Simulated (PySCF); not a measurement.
Electronic structure of Mt⁹⁵⁺ (meitnerium, charge +95) at the UHF level

Configuration: [Ne] 3s2 3p2, high-spin 3P determinant. Calculation: PySCF 2.14, in an uncontracted even-tempered set (16 s from 41 bohr⁻², ratio 2.5; 13 p from 53 bohr⁻², ratio 2.5; 4 d from 200 bohr⁻², ratio 2.7; 4 f from 290 bohr⁻², ratio 2.7); the spin-free X2C one-electron Hamiltonian (Gaussian nucleus).

```
Total energy                                                  : -29854.461546 hartree
One-electron energy                                           : -31526.7418 hartree
Hartree (Coulomb) energy                                      : 1965.1286 hartree
Exchange energy                                               : -292.8483 hartree
⟨S²⟩                                                          : 2.0001
⟨L²⟩                                                          : 2.000
Sum of ⟨r⟩                                                    : 0.7829 bohr
Sum of ⟨r²⟩                                                   : 0.07198 bohr²
Traceless quadrupole moment −½Σ⟨3z² − r²⟩ along its main axis : 0.00577 e·bohr²
```

| shell | electrons | mean orbital energy (eV) | spread (eV) | rms radius, mean of both spins (bohr) |
| --- | --- | --- | --- | --- |
| 1s α | 1 | -189080.7 | 0 | 0.0114 |
| 1s β | 1 | -189053.8 | 0 | 0.0114 |
| 2s α | 1 | -46022.9 | 0 | 0.0462 |
| 2s β | 1 | -46005.2 | 0 | 0.0462 |
| 2p α | 3 | -38011.9 | 19.277 | 0.0459 |
| 2p β | 3 | -37977.7 | 18.639 | 0.0459 |
| 3s α | 1 | -18348.2 | 0 | 0.114 |
| 3s β | 1 | -18253.0 | 0 | 0.114 |
| 3p α | 2 | -16071.7 | 0 | 0.120 |

Spin-orbit coupling is strong in this species (close to jj coupling), so the high-spin LS determinant is a model state, not a physical level.

Densities and radii are taken from the X2C orbitals without a picture-change correction, which distorts them close to the nucleus.

Spin-orbit constants ζ (cm⁻¹) from the X2C one-electron operator on these orbitals: bare nucleus, nucleus screened by l(l+1)(2l+1)/3 electrons, and screened by the Breit-Pauli mean field of the electrons.

| shell | bare | screened nucleus | mean field |
| --- | --- | --- | --- |
| 2p | 41490000 | 40730000 | 40620000 |
| 3p | 11620000 | 11410000 | 11390000 |

To first order the Landé constant is A = 5697000 cm⁻¹, so the lowest level has J = 0 and lies 1410 eV below the centre of the term. This holds in LS coupling only, and this species is close to jj coupling.
